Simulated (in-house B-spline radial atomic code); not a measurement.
Orbital energies and mean radii along the 87-electron series, configuration [Rn] 5f1. The effective charge is n√(-2ε), a non-relativistic measure. Computed with a radial B-spline atomic code at the basis-set limit: Dirac-Hartree-Fock, average of the configuration, finite nuclei.

```json
{"ion": "Th3+", "Z": "90", "energy of 6p1/2 (Eh)": "-1.9988", "mean radius of 6p1/2 (bohr)": "1.7338", "energy of 5f7/2 (Eh)": "-1.0068", "mean radius of 5f7/2 (bohr)": "1.5768", "effective charge of 6p1/2": "11.996"}
{"ion": "Pa4+", "Z": "91", "energy of 6p1/2 (Eh)": "-2.5571", "mean radius of 6p1/2 (bohr)": "1.6428", "energy of 5f7/2 (Eh)": "-1.6035", "mean radius of 5f7/2 (bohr)": "1.3827", "effective charge of 6p1/2": "13.569"}
{"ion": "U5+", "Z": "92", "energy of 6p1/2 (Eh)": "-3.164", "mean radius of 6p1/2 (bohr)": "1.5625", "energy of 5f7/2 (Eh)": "-2.2632", "mean radius of 5f7/2 (bohr)": "1.2597", "effective charge of 6p1/2": "15.093"}
{"ion": "Np6+", "Z": "93", "energy of 6p1/2 (Eh)": "-3.8157", "mean radius of 6p1/2 (bohr)": "1.4911", "energy of 5f7/2 (Eh)": "-2.9804", "mean radius of 5f7/2 (bohr)": "1.1694", "effective charge of 6p1/2": "16.575"}
```

How does the screening of 6p1/2 change?

Z less the effective charge goes from 78.00 at Z = 90 to 76.42 at Z = 93; as the effective charge is taken from the energy by the non-relativistic formula, relativistic binding enters this too.

Run times: 4 timed runs behind this took 1.4 to 1.9 s of wall time each, on one thread (processor not recorded).
